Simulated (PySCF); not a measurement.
## Electron correlation in Bk⁺ (berkelium, charge +1)

[Rn] 5f8 7s1 7p1, one real determinant (an excited configuration). All numbers are calculated (PySCF 2.14, the spin-free X2C one-electron Hamiltonian (Gaussian nucleus), in cc-pVDZ-X2C (9s8p6d4f1g, 100 functions)). Frozen: [Xe] 4f14 5d10; 18 electrons correlated.

MP2 pair energies summed by pair of shells (mhartree):

```json
{"pair": "5f-6p", "energy": "-191.27", "share (%)": "37.0"}
{"pair": "5f-5f", "energy": "-131.13", "share (%)": "25.4"}
{"pair": "6p-6p", "energy": "-97.28", "share (%)": "18.8"}
{"pair": "5f-6s", "energy": "-30.06", "share (%)": "5.8"}
{"pair": "6s-6p", "energy": "-23.70", "share (%)": "4.6"}
{"pair": "6p-7s", "energy": "-15.63", "share (%)": "3.0"}
{"pair": "5f-7s", "energy": "-9.53", "share (%)": "1.8"}
{"pair": "6p-7p", "energy": "-7.53", "share (%)": "1.5"}
{"pair": "5f-7p", "energy": "-4.36", "share (%)": "0.8"}
{"pair": "6s-6s", "energy": "-3.83", "share (%)": "0.7"}
{"pair": "7s-7p", "energy": "-1.48", "share (%)": "0.3"}
{"pair": "6s-7s", "energy": "-0.93", "share (%)": "0.2"}
{"pair": "6s-7p", "energy": "-0.48", "share (%)": "0.1"}
```

Total MP2 correlation energy: -517.20 mhartree.

Same-spin part -226.72 and opposite-spin part -290.48 mhartree; SCS-MP2 scales them by 1/3 and 6/5 to -424.15 mhartree.

The basis was made for the ground configuration and has no added diffuse functions, which can raise the energy of the promoted electron.

The reference is one real determinant that mixes LS terms of this configuration.
